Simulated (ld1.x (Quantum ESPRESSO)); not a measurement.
## An all-electron radial function and its pseudo partner (mendelevium (Md))

Columns: radius, all-electron u(r) and pseudo u(r) of the 7s shell (level -9.68 eV) of mendelevium in the configuration [Xe] 4f14 5d10 6s2 5f13 6p6 6d0 7s1 7p0; PBE, scalar-relativistic, TM scheme, ld1.x (Quantum ESPRESSO) 7.5.

```tsv
r (bohr)	all-electron	pseudo
0.155	-0.0456	0.0105
0.310	0.0150	0.0217
0.465	0.1833	0.0344
0.620	0.0184	0.0495
0.775	-0.1878	0.0680
0.930	-0.2853	0.0909
1.085	-0.2711	0.1194
1.240	-0.1843	0.1546
1.395	-0.0624	0.1971
1.550	0.0687	0.2469
1.705	0.1936	0.3030
1.860	0.3042	0.3632
2.015	0.3972	0.4240
2.170	0.4720	0.4814
2.325	0.5293	0.5312
2.480	0.5709	0.5707
2.635	0.5987	0.5984
2.790	0.6146	0.6145
2.945	0.6205	0.6205
3.100	0.6181	0.6181
3.255	0.6089	0.6089
3.410	0.5944	0.5944
3.565	0.5756	0.5756
3.720	0.5535	0.5535
3.875	0.5291	0.5291
4.030	0.5031	0.5031
```

(1) How many radial nodes do the two functions have?

(2) At about which radius was the pseudo-wave matched?

(3) Where does each function peak?

(4) Is the pseudo-wave norm-conserving?

## Answers

(1) The all-electron 7s function has n − l − 1 = 6 (the table is too coarse to show those close to the nucleus); the pseudo-wave has 0, since the states of the same l below it are removed with the core.

(2) 3.10 bohr. The columns agree to 0.0005 from 2.48 bohr on; several derivatives are matched, so the curves merge somewhat inside the radius.

(3) Outermost all-electron maximum near 2.94 bohr, pseudo maximum near 2.94 bohr (to the table’s step).

(4) Yes: the TM scheme keeps the norm inside the radius equal to the all-electron one, which fixes the energy derivative of the logarithmic derivative at the level.

Cost: the run behind this took 5.9 s of wall time on one thread (processor not recorded).
